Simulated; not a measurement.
Input (PBE0/def2-QZVPP): A basis named .json is the Basis Set Exchange file of that set.

Input:
```yaml
crystal:
  periodic: [false, false, false]
  atoms:
    - {symbol: Si, position_ang: [-0.00185614, -0.01051912, 1.30157599]}
    - {symbol: Br, position_ang: [1.05563279, -1.54255219, -0.27129398]}
    - {symbol: Br, position_ang: [-1.05489034, 1.54675983, -0.24933642]}
basis:
  gaussian:
    orbitals: def2-QZVPP.json
hamiltonian:
  xc: {name: PBE0}
total_charge: -1
magnetization: {spin_polarized: true, initial_magnetization: 1}
```

Output:

```
WARN dft: RAYON_NUM_THREADS=1 ignored (pool sized by the plan → 1); use --threads N
Functional definition: PBE0
integrals: 0.21 GiB planned
1475 factors; their error is unknown
mean field: 2.11 GiB planned
mean field evaluation 1: about -147956.3396 eV, gradient 1.5e1 eV
mean field evaluation 2: about -147956.3097 eV, gradient 1.7e1 eV
mean field evaluation 4: about -147956.9042 eV, gradient 7.0e-1 eV
mean field evaluation 8: about -147957.2720 eV, gradient 3.6e-2 eV
mean field evaluation 16: about -147957.2721 eV, gradient 2.6e-5 eV
mean field -147957.27205398 eV, -5437.3294589426 hartree, gradient 2.6e-5 eV, S^2 0.759153; 0 other end points of the search recorded, 0 dependent functions left out
reference -147957.27207950 eV, -5437.3294598804 hartree; 43, 42 occupied and 205, 206 virtual orbitals, 1475 factors
Total energy: -147957.27207950 eV, -5437.3294598804 hartree
```
